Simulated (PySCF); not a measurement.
Species: C4H7NSi.
Numbering: `[CH2:1]=[N:2][SiH2:3][C:4]#[C:5][CH3:6]`

Lines to be assigned: C 1s: 289.43 (area 1), 290.25 (area 1), 291.68 (area 1), 291.85 (area 1) eV; N 1s: 404.19 eV; Si 1s: 1846.76 eV; Si 2p3/2: 106.84 eV.

Theory: delta-SCF UKS SCAN, pcX-2 on the ionised atom, pcseg-1 elsewhere, spin-free X2C in PySCF 2.14.0. One conformer (not necessarily the lowest) at the GFN2-xTB geometry, without solvent, vibrations or thermal averaging.

Q: Order the carbon atoms by C 1s binding energy.

A: 289.43 eV: C4 (alkyne carbon); 290.25 eV: C5 (alkyne carbon); 291.68 eV: C6 (propargylic carbon); 291.85 eV: C1 (C=N carbon). Lowest listed C 1s: C4, bonded to C (triple bond) and Si. Highest, 2.42 eV above it: C1, bonded to N (double bond) and 2 H. Summing the Pauling electronegativity differences to the bonded atoms, each weighted by its formal bond order, gives -0.65 for the lowest site and +0.28 for the highest; no listed site has a larger sum than the highest. The smallest sum, -1.05, belongs to C6, 2.25 eV above the lowest.

Bonded neighbours of each site: C1: N (double bond) and 2 H; N2: C (double bond) and Si; Si3: N, C and 2 H; C4: C (triple bond) and Si; C5: C (triple bond) and C; C6: C and 3 H.

Q: Which effective nuclear charge Zeff reproduces each element's mean 1s value in the hydrogen-like formula E = 13.606 eV × Zeff²?

A: C (Z = 6): mean 290.8 eV, Zeff = 4.62, Z − Zeff = 1.38; N (Z = 7): mean 404.2 eV, Zeff = 5.45, Z − Zeff = 1.55; Si (Z = 14): mean 1846.8 eV, Zeff = 11.65, Z − Zeff = 2.35. Means run over the listed sites, weighted by atom count.

The 2p values add to the ΔSCF energy of one spin-free hole a correction within the shell (spin–orbit coupling, ligand field). 2p1/2 minus 2p3/2 (ligand field included): Si 0.62 eV.

Conformer computed: `[CH2:1]=[N:2][SiH2:3][C:4]#[C:5][CH3:6]`: C1–N2–Si3–C4 -1°.

Time and hardware: the PySCF run behind this (13 atoms in its input) took 58 s on one thread (processor not recorded).
